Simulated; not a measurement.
Ionisation ladder of thorium, from Th44+ to Th65+. Each ion is in the ground configuration listed by NIST, and IE = E(next ion) - E(this ion). All-electron calculation, scalar-relativistic Kohn-Sham, LDA (Slater exchange, VWN5 correlation), spin-polarised, spherical densities, finite nucleus; open shells are filled with parallel spins first (spin-orbit coupling, left out, can overturn this in heavy ions); Fermi nuclear charge, rms radius 5.7848 fm. Program: a radial shooting solver on a logarithmic mesh with Libxc functionals.

| species | configuration | IE, Delta-SCF (eV) | -e(HOMO) (eV) | HOMO | <r> HOMO (bohr) | IE, NIST (eV) | kind | error (eV) |
|---|---|---|---|---|---|---|---|---|
| Th44+ | [Kr] 4d10 | 2411.0 | 2378.8 | 4d | 0.329 | 2390 | theory | +21.0 |
| Th45+ | [Kr] 4d9 | 2479.1 | 2446.8 | 4d down | 0.327 | 2455 | theory | +24.1 |
| Th46+ | [Kr] 4d8 | 2547.7 | 2515.2 | 4d down | 0.325 | 2524 | theory | +23.7 |
| Th47+ | [Kr] 4d7 | 2616.6 | 2584.0 | 4d down | 0.323 | 2598 | theory | +18.6 |
| Th48+ | [Kr] 4d6 | 2685.9 | 2653.1 | 4d down | 0.321 | 2669 | theory | +16.9 |
| Th49+ | [Kr] 4d5 | 2772.1 | 2738.4 | 4d up | 0.319 | 2737 | theory | +35.1 |
| Th50+ | [Kr] 4d4 | 2843.5 | 2809.6 | 4d up | 0.317 | 2864 | theory | -20.5 |
| Th51+ | [Kr] 4d3 | 2915.3 | 2881.2 | 4d up | 0.316 | 2935 | theory | -19.7 |
| Th52+ | [Kr] 4d2 | 2987.4 | 2953.2 | 4d up | 0.314 | 3013 | theory | -25.6 |
| Th53+ | [Kr] 4d1 | 3059.8 | 3025.4 | 4d up | 0.312 | 3086 | theory | -26.2 |
| Th54+ | [Kr] | 3451.6 | 3418.5 | 4p | 0.314 | 3375 | theory | +76.6 |
| Th55+ | [Ar] 3d10 4s2 4p5 | 3522.9 | 3489.9 | 4p down | 0.313 | 3445 | theory | +77.9 |
| Th56+ | [Ar] 3d10 4s2 4p4 | 3593.3 | 3560.8 | 4p down | 0.311 | 3522 | theory | +71.3 |
| Th57+ | [Ar] 3d10 4s2 4p3 | 3682.0 | 3648.1 | 4p up | 0.310 | 3593 | theory | +89.0 |
| Th58+ | [Ar] 3d10 4s2 4p2 | 3754.7 | 3720.9 | 4p up | 0.308 | 3943 | theory | -188.3 |
| Th59+ | [Ar] 3d10 4s2 4p1 | 3826.4 | 3793.2 | 4p up | 0.307 | 4025 | theory | -198.6 |
| Th60+ | [Ar] 3d10 4s2 | 4251.3 | 4218.1 | 4s | 0.295 | 4230 | theory | +21.3 |
| Th61+ | [Ar] 3d10 4s1 | 4332.8 | 4299.6 | 4s up | 0.294 | 4313 | semi-emp. | +19.8 |
| Th62+ | [Ar] 3d10 | 7044.8 | 6967.3 | 3d | 0.137 | 6972 | theory | +72.8 |
| Th63+ | [Ar] 3d9 | 7209.4 | 7131.4 | 3d down | 0.137 | 7130 | theory | +79.4 |
| Th64+ | [Ar] 3d8 | 7374.8 | 7296.5 | 3d down | 0.136 | 7299 | theory | +75.8 |
| Th65+ | [Ar] 3d7 | 7541.1 | 7462.4 | 3d down | 0.135 | 7480 | theory | +61.1 |

Reference values: NIST Atomic Spectra Database (exp. = measured, semi-emp. = semi-empirical, theory = theoretical value adopted there). The ionisation energy per charge of the ion left behind rises most, in proportion, at Th62+ ([Ar] 3d10), from 69.883 to 111.82 eV. Open shells are spherical and high-spin; term and fine-structure splittings are not resolved. Spin-orbit splitting is averaged out at the scalar-relativistic level.

Cost: 23 timed runs behind this took 0.13 to 0.19 s of wall time each (median 0.17 s), on one thread (processor not recorded).
